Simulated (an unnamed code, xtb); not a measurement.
**Two isomers of C5H4Cl2F2**

Structure I is `FC(F)[C@H](Cl)C#CCCl`, a singlet and structure II is `C=C1[C@@H](F)[C@@H](Cl)[C@]1(F)Cl`, a singlet. Both are isolated molecules in the gas phase, relaxed with B3LYP-D3(BJ)/def2-SVP; each stands in its lowest conformer found.

Estimate E(II) − E(I) at the level CCSD(T)/def2-SVP + ΔMP2/def2-TZVPP.

Calculated at CCSD(T)/def2-SVP + ΔMP2/def2-TZVPP: E(II) − E(I) = −0.196 eV, so structure II lies lower.

The same difference at several levels:

```csv
level,geometry,E(II) − E(I) (eV),departure from the last row (eV),"job, with rough time for the two"
GFN2-xTB,GFN2-xTB,−0.372,−0.176,optimisation
HF/STO-3G,GFN2-xTB,−0.774,−0.578,"single point, 0.54 s"
r2SCAN-D4/def2-SVP,GFN2-xTB,−0.419,−0.223,"single point, 4.7 s"
B3LYP-D3(BJ)/def2-SVP,B3LYP-D3(BJ)/def2-SVP,−0.309,−0.113,"optimisation, 71 s"
HF/def2-SVP,B3LYP-D3(BJ)/def2-SVP,+0.042,+0.238,part of the CCSD(T) run
MP2/def2-SVP,B3LYP-D3(BJ)/def2-SVP,−0.159,+0.037,part of the CCSD(T) run
CCSD(T)/def2-SVP,B3LYP-D3(BJ)/def2-SVP,−0.236,−0.040,single point
CCSD(T)/def2-SVP + ΔMP2/def2-TZVPP,B3LYP-D3(BJ)/def2-SVP,−0.196,,"single point, 2.3 min"
```

As drawn, II has 1 C=C, 1 C–C in place of 1 C≡C. Structure I has no ring, II a 4-membered ring.

HF/def2-SVP puts the two in the other order. The largest departure from CCSD(T)/def2-SVP + ΔMP2/def2-TZVPP is that of HF/STO-3G, 0.578 eV. The last row adds to CCSD(T) the change of the MP2 difference between the two basis sets, here +0.040 eV.

With thermal terms from frequencies at re-optimised GFN2-xTB minima (ideal gas, soft modes damped towards free rotors, one conformer each, 298.15 K, 1 atm): the zero-point term adds +0.031 eV; ΔH is −0.196 and ΔG −0.086 eV.

The correlated steps freeze 17 core orbitals. Run with the unnamed code, xtb 6.7.1; the last row on 4 threads of Arm Neoverse V1 on a shared host.
